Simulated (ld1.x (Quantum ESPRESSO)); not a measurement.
BLYP ultrasoft dataset for actinium (Ac), fully relativistic all-electron reference.

Input for ld1.x (Quantum ESPRESSO) 7.5:

```
&input
   title='Ac', zed=89., rel=2, dft='BLYP', iswitch=3,
   config='[Rn] 5f0 6d1 7s0.5 7p0', rel_dist='average',
   nld=7, rlderiv=4.60, eminld=-6.0, emaxld=5.0, deld=0.02
 /
 &inputp
   pseudotype=3, tm=.true., lloc=-1, rcloc=2.45,
   nlcc=.true., new_core_ps=.true.,
   which_augfun='PSQ', rmatch_augfun=1.45,
   file_pseudopw='Ac.UPF', file_wfcaegen='ae.wfc', file_wfcncgen='nc.wfc', file_beta='beta', file_chi='chi', file_wfcusgen='us.wfc'
 /
8
6S  1  0   2.00   0.00  2.30  2.90  0.0
7S  2  0   0.50   0.00  2.30  2.90  0.0
6P  2  1   6.00   0.00  2.50  2.80  0.0
7P  3  1   0.00   0.00  2.50  2.80  0.0
6D  3  2   1.00   0.00  3.85  4.25  0.0
6D  3  2   0.00   0.05  3.85  4.25  0.0
5F  4  3   0.00   0.00  1.35  1.50  0.0
5F  4  3   0.00   1.20  1.35  1.50  0.0
 &test
   configts(1)='5f0 6s2 6p6 6d1 7s0.5 7p0'
 /
```

Command:

```bash
ld1.x < Ac.in > Ac.out
```

Resulting log (shortened: banner, matrices, multipoles, cross overlaps and the repeated all-electron block are left out):

```
[... start of the log left out ...]

     Wfc 7P LC norm =  0.99996923 SC norm =  0.00003056 missing  0.00000021

     Wfc 7P LC norm =  0.99997386 SC norm =  0.00002405 missing  0.00000210

     Wfc 6D LC norm =  0.99993435 SC norm =  0.00006561 missing  0.00000004

     Wfc 6D LC norm =  0.99993928 SC norm =  0.00005988 missing  0.00000084

     Wfc 5F LC norm =  0.99980901 SC norm =  0.00019099 missing  0.00000000

     Wfc 5F LC norm =  0.99981982 SC norm =  0.00017995 missing  0.00000023
      Wfc-us  6S rcutus= 2.890  Estimated cut-off energy=     6.91 Ry
      Wfc-us  7S rcutus= 2.890  Estimated cut-off energy=    14.09 Ry
      Wfc-us  6P rcutus= 2.819  Estimated cut-off energy=    10.86 Ry
      Wfc-us  6P rcutus= 2.819  Estimated cut-off energy=    10.57 Ry
      Wfc-us  7P rcutus= 2.819  Estimated cut-off energy=    20.13 Ry
      Wfc-us  7P rcutus= 2.819  Estimated cut-off energy=    18.80 Ry
      Wfc-us  6D rcutus= 4.205  Estimated cut-off energy=     6.72 Ry
      Wfc-us  6D rcutus= 4.205  Estimated cut-off energy=     6.69 Ry
      Wfc-us  6D rcutus= 4.205  Estimated cut-off energy=    12.18 Ry
      Wfc-us  6D rcutus= 4.205  Estimated cut-off energy=    12.03 Ry
      Wfc-us  5F rcutus= 1.509  Estimated cut-off energy=    67.67 Ry
      Wfc-us  5F rcutus= 1.509  Estimated cut-off energy=    67.56 Ry
      Wfc-us  5F rcutus= 1.509  Estimated cut-off energy=    74.83 Ry
      Wfc-us  5F rcutus= 1.509  Estimated cut-off energy=    74.18 Ry

     Q pseudized with Bessel functions
     Expected ecutrho=     294.1091 due to l1=  3   l2=  3

 %%%%%%%%%%%%%%%%%%%%%%%%%%%%%%%%%%%%%%%%%%%%%%%%%%%%%%%%%%%%%%%%%%%%%%%%%%%%%%
     Error in routine chargeps (1):
     negative rho
 %%%%%%%%%%%%%%%%%%%%%%%%%%%%%%%%%%%%%%%%%%%%%%%%%%%%%%%%%%%%%%%%%%%%%%%%%%%%%%

     stopping ...
```

The run stopped because the spherical valence density built from the smooth waves and the augmentation charge turned negative at some radius.

The run took about 0.22 s on one core of a shared server CPU.
